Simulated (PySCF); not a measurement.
# How methods differ on the excitation energy of Po

Po [Xe] 4f14 5d10 6s2 6p4 (3P) → Po [Xe] 4f14 5d10 6s2 6p3 6d1 (5D), as a difference of total energies. All numbers are calculated (PySCF 2.14, a scalar-relativistic core potential, in aug-cc-pVTZ-PP with ECP60MDF). Correlated levels: valence: 5s2 5p6 5d10 frozen. The calculations carry no spin-orbit coupling.

```json
{"method": "UHF", "excitation energy (eV)": "5.972"}
{"method": "LDA", "excitation energy (eV)": "6.634"}
{"method": "PBE", "excitation energy (eV)": "6.349"}
{"method": "PBE0", "excitation energy (eV)": "6.436"}
{"method": "r2SCAN", "excitation energy (eV)": "6.485"}
{"method": "PW91", "excitation energy (eV)": "6.386"}
{"method": "BP86", "excitation energy (eV)": "6.446"}
{"method": "PBEsol", "excitation energy (eV)": "6.385"}
{"method": "BHandHLYP", "excitation energy (eV)": "6.765"}
{"method": "MP2 (valence)", "excitation energy (eV)": "6.406"}
{"method": "SCS-MP2 (valence)", "excitation energy (eV)": "6.560"}
```

Question: How much does correlation contribute at MP2 (valence)?

Answer: 6.406 − (5.972) = 0.434 eV, measured against UHF.

Spin-orbit coupling is strong in these open shells (close to jj coupling). The scalar numbers leave it out and a first-order estimate fails, so it can dominate the gap to the real levels.

The promoted electron is Rydberg-like, and one or two diffuse shells describe it only roughly, which tends to raise the upper state.

In the upper state the promoted electron has a positive orbital energy at LDA, r2SCAN, PBEsol, so the basis confines it.
